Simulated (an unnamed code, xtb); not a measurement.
One start relaxed at several levels (xtb for GFN2-xTB, else the unnamed code in def2-TZVP; the unnamed code runs restricted): H6O3Si3 (intended: SMILES O1[SiH2]O[SiH2]O[SiH2]1), flat 2D drawing taken as the geometry.

```xyz
12

Si    -0.0910     1.2691    -1.1649
O      1.3733     0.3770    -0.9737
Si     1.4643    -0.8922     0.1913
O      0.0911    -1.2693     1.1651
Si    -1.3732    -0.3773     0.9739
O     -1.4643     0.8919    -0.1910
H     -1.0476     2.2603    -1.6778
H      0.7484     1.9359    -2.1746
H      2.8258    -0.9538    -0.3603
H      2.0148    -1.9953     0.9926
H     -1.7777    -1.3069     2.0384
H     -2.7639     0.0607     1.1811
```
Charge 0, spin multiplicity 1.

The start has about D3h symmetry, which a relaxation tends to keep; saddle points are then followed down their imaginary modes, and whether a run stops on one can hang on numerical noise. Bonds are judged by distance (1.2 times the sum of covalent radii, 1.32 for bridging hydrogen, 1.5 where pieces are held stiffly; atoms across a flat four-ring of two O, N, S or halogen bridges, and doubly bridged s-block atoms, are not joined).

```tsv
level	first stationary point	lowering from it (kcal/mol)	final structure	point group	O–Si bonds (Å)	Si–H bonds (Å)	lowest mode (cm⁻¹)	rough cost (core-s, shared machine)
GFN2-xTB	saddle of order 3, 572i, 572i, 537i cm⁻¹	103.2	same bonds	D3h	1.626	1.454	97	-
B3LYP (VWN5)-D3(BJ)	saddle of order 3, 863i, 863i, 794i cm⁻¹	186.3	same bonds	D3h	1.645	1.475	78	400
```
